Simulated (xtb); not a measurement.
The aim was a calculation of C4H5O3 (SMILES [CH2]C1COC(=O)O1), doublet, geometry from GFN2-xTB, atoms displaced at random by about 0.06 Å a coordinate with GFN2-xTB run with xtb 6.7.1.

Input for xtb:
```
$ xtb mol.xyz --gfn 2 --chrg 0 --uhf 1 --hess --json

# file mol.xyz
12

C     -2.09668984     0.69445386     0.05243093
C     -1.00702747     0.11126774    -0.60352688
C     -0.63736585    -1.28731709     0.12290905
O      0.62963644    -1.01393576     0.38312245
C      1.10311007     0.10480674     0.15706557
O      2.10336901     0.62711853     0.40155514
O      0.14244826     0.88602629    -0.46149397
H     -1.91928432     1.34446315     1.00355220
H     -3.11197679     0.57264048    -0.19734251
H     -1.29938776    -0.16638590    -1.61571591
H     -1.26510968    -1.62210418     0.95666493
H     -0.71239276    -2.15296420    -0.63218167
```

It wrote (shortened):

```
   ID    Z sym.   atoms
    1    6 C      1-3, 5
    2    8 O      4, 6, 7
    3    1 H      8-12

           -------------------------------------------------
          |                Calculation Setup                |
           -------------------------------------------------

           -------------------------------------------------
          |                 G F N 2 - x T B                 |
           -------------------------------------------------

          ...................................................
          :                      SETUP                      :
          :.................................................:
          :  # basis functions                  33          :
          :  # atomic orbitals                  33          :
          :  # shells                           19          :
          :  # electrons                        39          :
          :  max. iterations                   250          :
          :  Hamiltonian                  GFN2-xTB          :
          :  restarted?                      false          :
          :  GBSA solvation                  false          :
          :  PC potential                    false          :
          :  electronic temp.          300.0000000     K    :
          :  accuracy                    1.0000000          :
          :  -> integral cutoff          0.2500000E+02      :
          :  -> integral neglect         0.1000000E-07      :
          :  -> SCF convergence          0.1000000E-05 Eh   :
          :  -> wf. convergence          0.1000000E-03 e    :
          :  Broyden damping             0.4000000          :
          :  net charge                          0          :
          :  unpaired electrons                  1          :
          ...................................................

 iter      E             dE          RMSdq      gap      omega  full diag
   1    -23.3938165 -0.233938E+02  0.522E+00    4.86       0.0  T
   2    -23.4443584 -0.505420E-01  0.295E+00    3.99       1.0  T
   3    -23.4454393 -0.108089E-02  0.130E+00    4.25       1.0  T
   4    -23.4471046 -0.166529E-02  0.147E-01    3.89       1.0  T
   5    -23.4471763 -0.717018E-04  0.751E-02    3.93       1.0  T
   6    -23.4471800 -0.365754E-05  0.272E-02    3.94       1.1  T
   7    -23.4471818 -0.186020E-05  0.865E-03    3.94       3.3  T
   8    -23.4471819 -0.124930E-06  0.331E-03    3.94       8.7  T
[...]
         :: total energy             -23.215023592004 Eh    ::
[...]
   ------------------------------------------------------------------------
   ------------------------------------------------------------------------

   temp. (K)  partition function   enthalpy   heat capacity  entropy
                                   cal/mol     cal/K/mol   cal/K/mol   J/K/mol
 298.15  VIB   2.06                 1099.814     11.424      5.122
         ROT  0.158E+06              888.752      2.981     26.765
         INT  0.324E+06             1988.566     14.405     31.887
         TR   0.983E+27             1481.254      4.968     39.732
         TOT                        3469.8198    19.3733    71.6187   299.6527

       T/K    H(0)-H(T)+PV         H(T)/Eh          T*S/Eh         G(T)/Eh
   ------------------------------------------------------------------------
    298.15    0.552951E-02    0.893593E-01    0.340284E-01    0.553309E-01
   ------------------------------------------------------------------------

         :::::::::::::::::::::::::::::::::::::::::::::::::::::
         ::                  THERMODYNAMIC                  ::
         :::::::::::::::::::::::::::::::::::::::::::::::::::::
         :: total free energy         -23.159692682396 Eh   ::
         ::.................................................::
         :: total energy              -23.215023592501 Eh   ::
         :: zero point energy           0.083829762131 Eh   ::
         :: G(RRHO) w/o ZPVE           -0.028498852025 Eh   ::
         :: G(RRHO) contrib.            0.055330910105 Eh   ::
         :::::::::::::::::::::::::::::::::::::::::::::::::::::
imag cut-off (cm-1) :    5.00
 found            3  significant imaginary frequencies
 writing imag mode distorted coords to xtbhess.xyz
 for further optimization.

           -------------------------------------------------
          | TOTAL ENERGY              -23.215023592501 Eh   |
          | TOTAL ENTHALPY            -23.125664320517 Eh   |
          | TOTAL FREE ENERGY         -23.159692682396 Eh   |
          | GRADIENT NORM               0.215519836963 Eh/α |
          | HOMO-LUMO GAP               3.939315806992 eV   |
           -------------------------------------------------
########################################################################
[WARNING] Runtime exception occurred
-1- hessian_numhess: Hessian on incompletely optimized geometry!
########################################################################

normal termination of xtb
```

Why isn't this the intended calculation, and what should change?

--hess was run on a geometry that wasn't optimised. The run ends without an error, but with the wrong result: -23.21502 Eh against -23.25498 Eh for the correct input (25.07 kcal/mol). Signs: gap 3.94 eV in place of 3.84 eV; gradient norm 0.216 Eh/bohr in place of 0.001 Eh/bohr. Mend: use --ohess.
```diff
-$ xtb mol.xyz --gfn 2 --chrg 0 --uhf 1 --hess --json
+$ xtb mol.xyz --gfn 2 --chrg 0 --uhf 1 --ohess --json
```
